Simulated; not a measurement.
Numerical settings for the astatine ion At+, [Hg] 6p4. Method: scalar-relativistic Kohn-Sham, SCAN, spin-polarised, spherical densities, finite nucleus; open shells are filled with parallel spins first (spin-orbit coupling, left out, can overturn this in heavy ions); meta-GGA in the generalised Kohn-Sham scheme; Fermi nuclear charge, rms radius 5.5391 fm; computed with a radial shooting solver on a logarithmic mesh with Libxc functionals. The defaults (mesh step 0.008 in ln r, mesh end at 40 bohr or more with all orbitals vanishing there, Anderson mixing 0.5 over 9 steps, residual threshold near 1e-9 with the energy settled to 1e-9 hartree or 1e-11 of itself, here a cap of 51 iterations) give E = -22863.097 hartree and 6p at -13.753 eV in 18 iterations. Times are rough (one thread of a shared host). One setting is changed at a time: mesh step in ln r 0.12; mesh step in ln r 0.005; mesh step in ln r 0.02; mesh end (bohr) 20; mesh end (bohr) 5; residual threshold 1e-05; residual threshold 0.001; mixing 2.5; linear mixing, mixing 0.2; linear mixing, mixing 0.5; mixing history 3; iteration cap 2. Which runs fail to converge, and which converge to a wrong energy?

Answer. Not converged within the cap: mesh step in ln r 0.12; linear mixing, mixing 0.2; iteration cap 2. Settings that end as converged yet miss the energy by more than 1 mhartree: mesh step in ln r 0.02 (-0.027 hartree); mesh end (bohr) 5 (+0.0636 hartree).

Time and hardware: 13 timed runs behind this (3 unconverged or failed) lasted 0.02 to 5.7 s of wall time each (median 0.47 s), on one thread of Arm Neoverse N1. The machines were shared with other jobs, which can slow a run.
